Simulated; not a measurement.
Someone proposes this structure and relaxes it. Diiodomethane, multiplicity 5.

```xyz
5

I     -1.8135     0.9454    -0.0566
C     -0.0021    -0.2095    -0.0084
I      1.8242     0.9075    -0.0121
H     -0.0167    -0.7978     0.9187
H      0.0080    -0.8457    -0.8415
```
Charge 0, spin multiplicity 5.

Level of theory: B3LYP (VWN5)/def2-TZVP with def2 ECPs, unrestricted.

After 23 energy evaluations the energy has fallen by 90.8 kcal/mol and it ends as separated CH2 + I2 (closest contact C2···I3 4.4 Å), SMILES II.[CH2]. Against the intended bonding: No longer counted as bonds: I1–C2 (2.15 → 4.43 Å), C2–I3 (2.14 → 4.43 Å). Newly counted as bonds: I1–I3 (3.64 → 3.07 Å). The end point (C2v): very flat minimum (lowest mode 14 cm⁻¹; its symmetry is not resolved).

Final geometry:
```xyz
5

I     -1.5095     2.6742    -0.1196
C     -0.0150    -1.4969     0.0627
I      1.5649     2.6413    -0.0830
H     -0.0242    -1.8918     1.0664
H     -0.0163    -1.9269    -0.9265
```

At this level the state lies 109.2 kcal/mol above the end found at multiplicity 1. At the end point <S²> = 6.01. Spin–orbit coupling is left out, which matters for heavy atoms. Which piece holds the spin is not read from the run. Distances between the pieces and their soft modes are only loosely converged. Bonds are judged by distance (1.2 times the sum of covalent radii, 1.32 for bridging hydrogen, 1.5 where pieces are held stiffly; atoms across a flat four-ring of two O, N, S or halogen bridges, and doubly bridged s-block atoms, are not joined).
